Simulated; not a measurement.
`N[SiH](F)[O][SbH2]` → `N[Si]F` + `[OH][SbH2]` at 400 K and 1 bar (silylene formation by 1,1-elimination).

Isolated molecules relaxed with PBE0-D4/def2-TZVP; ΔE leaves out vibrations. CCSD(T)/CBS adds triple-zeta CCSD(T) − MP2 to the extrapolated MP2 energy (def2 sets, frozen cores). This one scheme is used for every species. Elements past krypton have def2 core potentials. For Sb outer-core shells are correlated without core-valence functions, which leaves a few kJ/mol of doubt a bond. Each species was taken in one conformer, which may not be the lowest.

```
             species  CCSD(T)/CBS energy (Eh)  H − E (kJ/mol)  S (J/(mol·K))
`N[SiH](F)[O][SbH2]`               -761.92621           185.8          423.7
            `N[Si]F`               -444.84306            94.4          288.8
        `[OH][SbH2]`               -316.98030            89.2          295.3
```

H − E and S are ideal-gas, rigid-rotor, harmonic terms from PBE0-D4/def2-TZVP, for one conformer and one mirror image of each species. 1 Eh = 2625.50 kJ/mol, R = 8.31446 J/(mol·K).

By hand: ΔE, ΔH, ΔS and ΔG.

ΔE = (-444.84306) + (-316.98030) − (-761.92621) = 0.10285 Eh = 270.0 kJ/mol. Δ(H − E) = 94.4 + 89.2 − 185.8 = -2.2, so ΔH = 267.8 kJ/mol. ΔS = 288.8 + 295.3 − 423.7 = 160.4 J/(mol·K). ΔG = 267.8 − 400 × (160.4)/1000 = 203.6 kJ/mol.

By hand: the equilibrium constant, and the temperature at which ΔG would vanish if ΔH and ΔS stayed fixed.

log₁₀ K = −ΔG/(RT ln 10) = -26.6. ΔG = 0 at ΔH/ΔS = 1670 K.

The number of gas molecules changes by +1, which sets the sign of ΔS. A doubt of 5 kJ/mol in ΔE shifts log₁₀ K by 0.7 here. Other conformers and mirror images would add mixing entropy, several J/(mol·K) or more a flexible species. Modes under 60 cm⁻¹, often nearly free rotors, make the harmonic entropy too high. These are equilibria of isolated gas molecules and say nothing of rates. Largest T1 diagnostic: 0.014 (customary marks: 0.02 for closed shells, 0.045 for open ones).

Wall-clock times of runs on species here (5 to 10 atoms): PBE0-D4/def2-TZVP relaxation (3 runs), 8 to 73 s each; PBE0-D4/def2-TZVP vibrational analysis (3 runs), 21 s to 3.2 min each. They ran on 2 to 4 threads of Arm Neoverse V1 (where recorded). Some hosts were shared, and the program was a development build.
